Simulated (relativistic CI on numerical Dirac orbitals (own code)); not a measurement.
**Hyperfine structure of Ac28+, mass number 227**

Computed by Dirac-Coulomb-Breit CI, separate exchange-only KLI orbitals for each configuration, model QED (radiative potential, 1s self-energy scaled to tabulated hydrogen-like ionisation energies), unscaled Slater integrals (own radial code, finite nucleus).

Configurations in the expansion (outside the closed core [Kr] 4d10): 4f14.5s, 4f14.5p, 4f13.5s2, 4f14.5d, 4f12.5s.5p2, 4f13.5s.5p, 4f14.5f, 4f13.5p2, 4f12.5s2.5p, 4f14.5g, 4f12.5s.5d2, 4f13.5p.5d, 4f12.5s2.5d, 4f13.5s.5d, 4f14.6s, 4f12.5s.5p.5d. Levels of other configurations are missing.

Nuclear spin I = 3/2, μ = 1.1 μN, Q = 1.74 b (tables of Stone and Pyykkö). The electronic factors are computed for point nuclear moments, without core polarisation or the Bohr-Weisskopf and QED corrections.

```json
{"Level": "4f14.5s 2S_1/2", "E (eV)": "0.000", "A (GHz)": "814.7", "B (GHz)": ""}
{"Level": "4f14.5p 2P°_1/2", "E (eV)": "62.236", "A (GHz)": "267.3", "B (GHz)": ""}
{"Level": "4f13.5s2 2F°_7/2", "E (eV)": "113.832", "A (GHz)": "3.243", "B (GHz)": "-17"}
{"Level": "4f14.5p 2P°_3/2", "E (eV)": "120.120", "A (GHz)": "20.87", "B (GHz)": "106"}
{"Level": "4f13.5s2 2F°_5/2", "E (eV)": "122.889", "A (GHz)": "6.102", "B (GHz)": "-15.4"}
{"Level": "4f13.5s.5p 4G_5/2", "E (eV)": "177.645", "A (GHz)": "-33.78", "B (GHz)": "-6.93"}
{"Level": "4f14.5d 2D_3/2", "E (eV)": "217.346", "A (GHz)": "9.797", "B (GHz)": "17"}
```

Levels with J = 0, under 50 % of one LS term, or S terms without an open s electron are left out. Small factors come from cancelling terms and can be off by tens of per cent or more.

At this charge energies of transitions that change n are usually good to better than 1 %, and those within a shell (Δn = 0) to a few per cent.

(1) Give the hyperfine levels of 4f14.5s 2S_1/2 relative to its centre of gravity.

Answers

(1) With K = F(F + 1) − I(I + 1) − J(J + 1), E = AK/2: F = 1: -1018, F = 2: 611 GHz.

LS names give the leading component of a level, which can be under half, so a name can repeat, a term be missing and a line seem to break the LS rules.

The run behind this needed 2 s of wall time on one thread (processor not recorded).
